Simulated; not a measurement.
Reactions of Cl3HOZr (`[OH][Zr]([Cl])([Cl])[Cl]`).

Computed with an electronic-structure code on PBE0-D4/def2-TZVP structures; ΔE is electronic, products minus reactants. CCSD(T)/CBS adds triple-zeta CCSD(T) − MP2 to the extrapolated MP2 energy (def2 sets, frozen cores). This one scheme is used for every species. Double bonds are as drawn, so ΔE can hold a change between cis and trans. Functionals use def2-TZVPP. def2 core potentials past Kr. For I, Ti, Zr outer-core shells are correlated without core-valence functions, which leaves a few kJ/mol of doubt a bond. Scalar relativity is left out up to krypton. One conformer a species, not always the lowest. Close contacts that the SMILES don't draw, and that count in the energies: H···Zr 2.73 Å in `CC[N](C)[Zr]([OH])([Cl])[Cl]`.

```csv
reaction,CCSD(T)/CBS(def2) (kcal/mol)
`[OH][Zr]([Cl])([Cl])[Cl]` + `CCNC` → `CC[N](C)[Zr]([OH])([Cl])[Cl]` + HCl,17.3
`[OH][Zr]([Cl])([Cl])[Cl]` + HI → `[OH][Zr]([Cl])([Cl])[I]` + HCl,1.4
`[OH][Zr]([Cl])([Cl])[Cl]` + HI → `[Cl][Zr]([Cl])([Cl])[I]` + H₂O,-4.0
`[OH][Zr]([Cl])([Cl])[Cl]` + CH₃NH₂ → `C[NH][Zr]([Cl])([Cl])[Cl]` + H₂O,12.4
`[OH][Zr]([Cl])([Cl])[Cl]` + `[OH][Ti]([OH])([OH])[F]` → `[F][Zr]([Cl])([Cl])[Cl]` + `[OH][Ti]([OH])([OH])[OH]`,?
`[OH][Zr]([Cl])([Cl])[Cl]` + NH₃ → `[NH2][Zr]([OH])([Cl])[Cl]` + HCl,?
`[OH][Zr]([Cl])([Cl])[Cl]` + `NB(F)[SiH3]` → `[NH2][Zr]([Cl])([Cl])[Cl]` + `OB(F)[SiH3]`,12.9
`[OH][Zr]([Cl])([Cl])[Cl]` + `C/C=C(/C)F` → `[CH3][Zr]([Cl])([Cl])[Cl]` + `C/C(F)=C\O`,?
`[OH][Zr]([Cl])([Cl])[Cl]` + `ClCI` → `[OH][Zr]([Cl])([Cl])[I]` + `ClCCl`,6.1
```

Task: Fill in the missing values. (Best estimate.)

Result: Computed: `[OH][Zr]([Cl])([Cl])[Cl]` + `[OH][Ti]([OH])([OH])[F]` → `[F][Zr]([Cl])([Cl])[Cl]` + `[OH][Ti]([OH])([OH])[OH]`: +3.3 kcal/mol; `[OH][Zr]([Cl])([Cl])[Cl]` + NH₃ → `[NH2][Zr]([OH])([Cl])[Cl]` + HCl: +22.0 kcal/mol; `[OH][Zr]([Cl])([Cl])[Cl]` + `C/C=C(/C)F` → `[CH3][Zr]([Cl])([Cl])[Cl]` + `C/C(F)=C\O`: +55.6 kcal/mol.

Largest T1 diagnostic: 0.024, for `[OH][Ti]([OH])([OH])[OH]`.

Wall times of runs on species here (2 to 17 atoms): PBE0-D4/def2-TZVPP single point (23 runs), 0.2 to 17 s each on 2 to 4 threads, plus one NVIDIA H100 GPU for 2 of the runs; PBE0-D4/def2-TZVP vibrational analysis (21 runs), 0.8 s to 5.7 min each on 2 to 4 threads, plus one NVIDIA H100 GPU for 2 of the runs. They ran on various AMD EPYC, Arm Neoverse and Intel Xeon processors (where recorded). Some hosts and some GPUs were shared with other jobs. The program was a development build.
